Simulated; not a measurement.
Pb, configuration [Xe] 4f14 5d9.75 6s2 6p2 7p0.25 (fractional occupations, a model configuration). All-electron calculation, scalar-relativistic Kohn-Sham, PBE, spin-polarised, spherical densities, finite nucleus; open shells are filled with parallel spins first (spin-orbit coupling, left out, can overturn this in heavy ions); Fermi nuclear charge, rms radius 5.5012 fm. Program: a radial shooting solver on a logarithmic mesh with Libxc functionals.

Unscreened Slater integrals over Kohn-Sham orbitals (cm^-1). They are taken over the spin-up orbitals. Empty in this configuration: 7s.

F0(7p,7p): 15059
F2(7p,7p): 8167.9
F0(7p,6p): 19358
F2(7p,6p): 2710.7
G0(7p,6p): 511.59
G2(7p,6p): 639.54
F0(7p,6s): 19612
G1(7p,6s): 910.08
F0(7p,5d): 19858
F2(7p,5d): 985.44
G1(7p,5d): 270.45
G3(7p,5d): 233.36
F0(7p,7s): 17835
G1(7p,7s): 7696.7
F0(6p,6p): 62708
F2(6p,6p): 33315
F0(6p,6s): 71470
G1(6p,6s): 41909
F0(6p,5d): 78862
F2(6p,5d): 22648
G1(6p,5d): 8954.6
G3(6p,5d): 7315.6
F0(6p,7s): 32102
G1(6p,7s): 3744.8
F0(6s,6s): 86677
F0(6s,5d): 103440
G2(6s,5d): 21688
F0(6s,7s): 33016
G0(6s,7s): 1153.7
F0(5d,5d): 152690
F2(5d,5d): 79382
F4(5d,5d): 52840
F0(5d,7s): 34016
G2(5d,7s): 1050.8
F0(7s,7s): 25270

Derived for the open shells (J is the average intra-shell exchange parameter used in DFT+U). 5d: Racah B = F2/49 - 5 F4/441 = 1021 cm^-1, C = 35 F4/441 = 4194 cm^-1, C/B = 4.11, F4/F2 = 0.666, J = (F2 + F4)/14 = 9444 cm^-1. 6p: J = F2/5 = 6663 cm^-1. 7p: J = F2/5 = 1634 cm^-1.

The calculation behind this needed 0.41 s of wall time on one thread (processor not recorded).
